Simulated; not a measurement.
Two members of one family (Series CuX(NCMe)), computed with an electronic-structure code in the gas phase. Binding counts from free atoms in the multiplicity of their measured ground term, without zero-point energy. Names give formal oxidation states. A dash marks a value that wasn't run or was left out as unsound. The structures are stationary points that may keep the symmetry of their start. Remarks come from the PBE and PBE0 runs and from stability tests at other levels; not every state was tested. HOMO above LUMO (over both spins in singlets and doublets, within one spin in higher multiplets; at PBE or PBE0), or a gap under 0.15 eV within one spin, warns that the state may not be the lowest or that an electron is smeared out.

First: Cu(NCMe)H (singlet, charge 0, B3LYP-D4/def2-SVP geometry).

```xyz
8

Cu    1.6002    2.2898    0.3996
N     0.5206    0.7589    0.1331
C    -0.1320   -0.1810   -0.0310
C    -0.9530   -1.3632   -0.2377
H    -0.5038   -2.2289    0.2735
H    -1.0302   -1.5853   -1.3127
H    -1.9634   -1.1963    0.1660
H     2.4616    3.5059    0.6092
```

```csv
level,HOMO (eV),LUMO (eV),gap (eV),vertical IE (eV),vertical triplet (eV),binding per atom (eV)
revPBE-D4/def2-TZVP,-4.63,-1.53,3.10,–,–,3.87
r2SCAN-D4/def2-TZVP,-4.74,-1.38,3.35,7.95,4.23,3.86
PBE0-D4/def2-SVP,-5.40,-0.47,4.93,–,–,3.89
PBE0-D4/def2-TZVP,-5.68,-0.63,5.05,7.84,4.23,3.83
PBE0-D4/def2-TZVPD,-5.69,-0.76,4.92,–,–,3.84
```

Metal–donor distances: 1 × N 1.89 Å, 1 × H 1.50 Å.

Second: Cu(NCMe)Cl (singlet, charge 0, B3LYP-D4/def2-SVP geometry).

```csv
atom,x (Å),y (Å),z (Å)
Cu1,-1.435,-0.356,-2.281
N2,-0.458,-0.112,-0.726
C3,0.153,0.039,0.245
C4,0.921,0.229,1.465
H5,1.701,0.989,1.304
H6,1.400,-0.717,1.760
H7,0.259,0.563,2.279
Cl8,-2.543,-0.636,-4.047
```

Q: Estimate how these quantities change from the first to the second (second minus first).

A: 
```json
{"level": "revPBE-D4/def2-TZVP", "Δ HOMO (eV)": "-0.62", "Δ LUMO (eV)": "-0.30", "Δ gap (eV)": "0.32", "Δ vertical IE (eV)": "–", "Δ vertical triplet (eV)": "–", "Δ binding per atom (eV)": "0.17"}
{"level": "r2SCAN-D4/def2-TZVP", "Δ HOMO (eV)": "-0.75", "Δ LUMO (eV)": "-0.32", "Δ gap (eV)": "0.43", "Δ vertical IE (eV)": "0.71", "Δ vertical triplet (eV)": "0.47", "Δ binding per atom (eV)": "0.18"}
{"level": "PBE0-D4/def2-SVP", "Δ HOMO (eV)": "-0.73", "Δ LUMO (eV)": "-0.31", "Δ gap (eV)": "0.43", "Δ vertical IE (eV)": "–", "Δ vertical triplet (eV)": "–", "Δ binding per atom (eV)": "0.19"}
{"level": "PBE0-D4/def2-TZVP", "Δ HOMO (eV)": "-0.91", "Δ LUMO (eV)": "-0.34", "Δ gap (eV)": "0.57", "Δ vertical IE (eV)": "0.90", "Δ vertical triplet (eV)": "0.58", "Δ binding per atom (eV)": "0.19"}
{"level": "PBE0-D4/def2-TZVPD", "Δ HOMO (eV)": "-1.02", "Δ LUMO (eV)": "-0.32", "Δ gap (eV)": "0.70", "Δ vertical IE (eV)": "–", "Δ vertical triplet (eV)": "–", "Δ binding per atom (eV)": "0.19"}
```

Metal–donor distances: 1 × N 1.85 Å, 1 × Cl 2.10 Å. Remarks: gap within one spin near zero at PBE or PBE0 (+1 doublet), gap within one spin near zero at PBE or PBE0 (triplet).

Wall time of the runs with 8 atoms in the input: PBE0-D4/def2-SVP single point (2 runs), 0.8 to 1.1 s each; revPBE-D4/def2-TZVP single point (2 runs), 1.1 to 1.5 s each; PBE0-D4/def2-TZVPD single point (4 runs), 1.7 to 19 s each; B3LYP-D4/def2-SVP relaxation (2 runs), 6.5 to 11 s each; r2SCAN-D4/def2-TZVP single point (6 runs), 2.1 s to 2.2 min each; PBE0-D4/def2-TZVP single point (6 runs), 2 to 55 s each. They ran on 4 threads of Arm Neoverse V2. Launch command: `dft run in.yaml --threads 4 --pin off --events-out ev --progress --plain --max-ram 3916MiB`. Each time covers all that its run computed. The hosts were shared, and the program was a development build.
